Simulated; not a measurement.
Reaction (formal exchange of groups at a C–Se bond): `[F][Ga]([F])[CH2][SeH]` + CH₄ → `C[CH2][Ga]([F])[F]` + H₂Se

Computed with an electronic-structure code on PBE0-D4/def2-TZVP structures; ΔE is electronic, products minus reactants. CBS: MP2 limit from def2 TZ/QZ plus the TZ coupled-cluster correction, frozen cores. This one scheme is used for every species. DFT in def2-TZVPP. B3LYP here is the variant with VWN-RPA as its local correlation; programs differ in this. For Ga, Se outer-core shells are correlated without core-valence functions, which leaves a few kJ/mol of doubt a bond. Scalar relativity is left out up to krypton. One conformer a species, not always the lowest.

```csv
level,ΔE (kJ/mol),difference from CCSD(T)/CBS
LDA (SPW92),-0.7,-6.8
B97M-V,6.2,0.1
PBE0-D4,5.3,-0.8
B3LYP-D4,6.5,0.4
r2SCAN0-D4,6.0,-0.1
CAM-B3LYP-D4,1.0,-5.1
B2PLYP,6.3,0.2
BLYP,4.1,-2.0
r2SCAN,7.8,1.7
r2SCANh,6.8,0.7
LC-ωPBE,-0.5,-6.6
RPA@PBE/def2-TZVPP,8.2,2.1
HF/def2-SVP,-8.1,-14.2
MP2/def2-SVP,-1.8,-7.9
HF/def2-QZVPP,-1.0,-7.1
CCSD/CBS(def2),3.4,-2.7
CCSD(T)/CBS,6.1,0
```

Largest T1 diagnostic among the species: 0.013.

From BLYP to BHLYP (50 % exact exchange), in def2-TZVPP and without D4, ΔE moves by −3.5 kJ/mol. At CCSD(T), def2-SVP lies −11.5 kJ/mol from the extrapolated value and def2-TZVPP +2.3 kJ/mol. The D4 term adds +4.0 kJ/mol with B3LYP and +2.0 kJ/mol with PBE0; it sums over pairs of atoms, weighted by their polarisabilities, and B3LYP, whose exchange is more repulsive, gets the larger term.

CCSD(T)/CBS has its own doubt, a few kJ/mol and more with outer-core shells, so smaller differences from it don't rank the levels.

Wall-clock times of runs on species here (3 to 10 atoms): PBE0-D4/def2-TZVPP single point (4 runs), 0.25 to 4.6 s each; r2SCAN0-D4/def2-TZVPP single point (4 runs), 0.5 to 8 s each; B97M-V/def2-TZVPP single point (4 runs), 1 to 11 s each; CCSD(T)/def2-TZVPP single point (4 runs), 0.55 s to 5.2 min each. They ran on 2 to 4 threads of various AMD EPYC and Arm Neoverse processors (where recorded). Some hosts were shared with other jobs. The program was a development build.
